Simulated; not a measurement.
The gradient vanishes at this geometry of [Si(OH)4]+.

```xyz
9

O      0.6282     1.2160    -0.8365
Si    -0.0542    -0.0093    -0.0018
O     -1.2125     0.5806     1.0141
O     -0.8829    -0.9378    -1.0847
O      0.9391    -0.9488     0.8893
H      1.1797     1.9109    -0.4282
H     -1.3022     0.2681     1.9391
H     -1.0103    -0.6623    -2.0170
H      1.7149    -1.4175     0.5257
```
Charge +1, spin multiplicity 2.

Q: A frequency calculation with PBE/def2-TZVP, unrestricted as run follows. What does it show?

A: Minimum. Vibrational wavenumbers (cm⁻¹): 142, 175, 222, 226, 279, 291 (the lowest ones). At this point <S²> = 0.75.
